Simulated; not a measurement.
System: C2H5O2Si (charge 0, doublet). SMILES: O(C([CH2])=O)[SiH3]
Coordinates optimised at B3LYP-D3(BJ)/def2-TZVP:
```xyz
10

C      2.2595     0.3091    -0.1472
C      0.9285    -0.1489     0.1501
O      0.6733    -1.1012     0.8671
O     -0.0494     0.5784    -0.4435
Si    -1.6640     0.1486    -0.1788
H      3.0923    -0.2200     0.2894
H      2.4224     1.1602    -0.7905
H     -1.9281    -1.2122    -0.6830
H     -2.0041     0.2648     1.2518
H     -2.4062     1.1480    -0.9708
```
Charge 0, spin multiplicity 2.

Wanted: atomisation energy, in kcal/mol. Terms: no spin-orbit coupling; frozen cores in correlated levels; atomisation electronic, to ground-state atoms; non-relativistic; six Cartesian d functions in 6-31G* and its kin unless marked 5d; no dispersion term unless named; UHF or UKS for open shells. CBS marks a two-point X^-3 extrapolation of the correlation energy; Hartree-Fock from the larger set. Ab initio and DFT rows: single points at B3LYP-D3(BJ) geometries. A UHF reference is markedly spin-contaminated in at least one set, which strains HF and MP2.

| species | coefficient | E at MP2/6-31G*, Eh | E at wB97M-V/def2-TZVPD, Eh |
|---|---|---|---|
| [CH2]C(=O)O[SiH3] | -1 | -517.95359 | -519.15196 |
| C atom | +2 | -37.73297 | -37.84643 |
| H atom | +5 | -0.49823 | -0.49411 |
| O atom | +2 | -74.88004 | -75.07806 |
| Si atom | +1 | -288.87203 | -289.35271 |

Coupled cluster is a level with limits of its own, used here on species with T1 under 0.025 (0.045 for open shells) and stable references: CCSD(T)/CBS(cc-pV(T+d)Z,cc-pV(Q+d)Z). Value to compare with, CCSD(T)/CBS(cc-pV(T+d)Z,cc-pV(Q+d)Z): 926.4 kcal/mol. 1 Eh = 627.5095 kcal/mol.

Compute it at each level from the table, and compare with CCSD(T)/CBS(cc-pV(T+d)Z,cc-pV(Q+d)Z).


- MP2/6-31G*: the sum of coefficient times E is 1.36439 Eh, or 856.17 kcal/mol. Result: 856.2 kcal/mol. Its difference against CCSD(T)/CBS(cc-pV(T+d)Z,cc-pV(Q+d)Z) is -70.2 kcal/mol.
- wB97M-V/def2-TZVPD: the sum of coefficient times E is 1.47972 Eh, or 928.54 kcal/mol. Result: 928.5 kcal/mol. Its difference against CCSD(T)/CBS(cc-pV(T+d)Z,cc-pV(Q+d)Z) is 2.1 kcal/mol.
